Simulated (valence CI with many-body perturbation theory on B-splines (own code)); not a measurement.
## Pu VI: what each term of the Hamiltonian does

Computed by relativistic CI+MBPT: three valence electrons over a frozen Dirac-Fock core [Rn], a basis of 8 s, 8 p, 9 d, 9 f, 6 g, 3 h, 2 i functions for each j, with the one-electron correlation potential Σ1 (screened to all orders), the two-electron term Σ2, the three-electron term Σ3, Breit, model QED; the open f shell's mean field enters the energy denominators; selected single and double excitations, second order for the rest, scaled by the run's own slope (own B-spline code, finite nucleus).

With an open or low-lying f shell, different configurations can be misplaced against each other by up to about 5,000 cm⁻¹. No measured spectrum was set against this ion. As an estimate, terms of the open shell hold to a few per cent of their energy, and close levels can change places. Core correlation moves these levels by up to 3400 cm⁻¹, and in measured spectra 5 to 20 % of such shifts remained as error; rates that hang on mixing are uncertain with them. The list stops below the first excitations out of the core. Only levels of the ground parity were solved; by the run's estimate the other parity begins above the list, which can be wrong where configurations are misplaced.

Each rung adds one term. CI alone is the Dirac-Coulomb CI over the frozen core; QED comes last and gives the full result, which names the levels. Energies are above 5f³ ⁴I°_9/2 on the same rung, in cm⁻¹. A blank means that the level has no clear partner on that rung.

Names give the largest LS component (configuration and term), which can be under half, so a name can repeat, a term be missing and a line seem to break the LS rules; names also repeat where a configuration has a term twice. Letters in brackets count levels of one name in rising energy.

| Level | CI alone | Σ1 | Σ2 | Σ3 | Breit | QED | Full |
| --- | --- | --- | --- | --- | --- | --- | --- |
| 5f³ ⁴I°_11/2 | 5967 | +827 | +752 | +62 | -258 | +38 | 7387 |
| 5f³ ⁴F°_3/2 | 11807 | +363 | -2336 | +238 | +45 | +7.3 | 10125 |
| 5f³ ⁴I°_13/2 | 11288 | +1414 | +1119 | +81 | -429 | +61 | 13534 |
| 5f³ ²G°_9/2 [a] | 14048 | +948 | +232 | -349 | -188 | +36 | 14728 |
| 5f³ ⁴F°_5/2 | 15891 | +919 | -1748 | +56 | -88 | +28 | 15058 |
| 5f³ ⁴G°_5/2 | 18831 | +861 | -2428 | +161 | -116 | +32 | 17340 |
| 5f³ ⁴S°_3/2 | 16910 | +1126 | -1437 | +1034 | -185 | +43 | 17490 |
| 5f³ ⁴F°_7/2 | 17673 | +1185 | -608 | -277 | -230 | +45 | 17788 |
| 5f³ ⁴I°_15/2 | 16052 | +1837 | +1259 | +35 | -537 | +75 | 18721 |
| 5f³ ⁴G°_7/2 | 21438 | +1379 | -1935 | +171 | -224 | +49 | 20878 |
| 5f³ ⁴F°_9/2 | 22108 | +1871 | -223 | -61 | -422 | +74 | 23348 |
| 5f³ ²H°_11/2 [a] | 22640 | +1868 | +98 | +165 | -396 | +68 | 24443 |
| 5f³ ²K°_13/2 | 23555 | +1530 | +97 | -65 | -374 | +61 | 24804 |
| 5f³ ²D°_3/2 [a] | 25215 | +1722 | -2260 | +592 | -228 | +54 | 25095 |
| 5f³ ⁴D°_1/2 | 26167 | +1492 | -2403 | +1023 | -167 | +46 | 26159 |
| 5f³ ²G°_7/2 [a] | 25474 | +1981 | +198 | -406 | -432 | +80 | 26895 |
| 5f³ ⁴G°_9/2 | 26793 | +1906 | -1367 | +43 | -412 | +75 | 27038 |
| 5f³ ⁴D°_5/2 |  |  |  | +546 | -105 | +39 | 27628 |
| 5f³ ²L°_15/2 [a] | 28070 | +1871 | -731 | +87 | -455 | +70 | 28912 |
| 5f³ ²H°_11/2 [b] | 30497 | +1946 | -1164 | -341 | -394 | +71 | 30615 |
| 5f³ ⁴D°_3/2 | 31029 | +1589 | -2367 | +802 | -313 | +69 | 30808 |
| 5f³ ²D°_5/2 [a] |  |  |  | +345 | -436 | +85 | 32222 |
| 5f³ ⁴G°_11/2 | 33433 | +2087 | -1604 | +523 | -498 | +87 | 34028 |
| 5f³ ²H°_9/2 [a] |  |  | -265 | -72 | -506 | +93 | 34056 |
| 5f³ ²P°_1/2 | 34842 | +2134 | -2689 | +989 | -414 | +85 | 34948 |
| 5f³ ⁴D°_7/2 | 37628 | +2190 | -3580 | +363 | -371 | +79 | 36308 |
| 5f³ ²D°_3/2 [b] | 35660 | +2653 | -1993 | +770 | -452 | +93 | 36732 |
| 5f³ ²I°_13/2 | 37239 | +2251 | -1693 | +889 | -505 | +86 | 38268 |
| 5f³ ²H°_9/2 [b] | 38897 | +2252 | -1502 | -261 | -567 | +103 | 38922 |
| 5f³ ²L°_15/2 [b] | 37629 | +2480 | -613 | +37 | -655 | +106 | 38984 |
| 5f³ ²L°_17/2 | 39665 | +2322 | -2261 | +240 | -571 | +88 | 39484 |

The middle columns are the shifts that each term adds.

Q: How does the ionisation energy move along the ladder, and which term matters most?

A: CI alone 60.892, + Σ1 64.353, + Σ2 68.505, + Σ3 68.534, + Breit 68.649, + QED 68.688 eV. The largest step is Σ2, 4.152 eV. NIST lists 80 ± 4 eV (theoretical).

Cost: the run behind this needed 2.2 min of wall time on one thread of Intel Xeon at 2.3 GHz. The host was shared with other jobs.
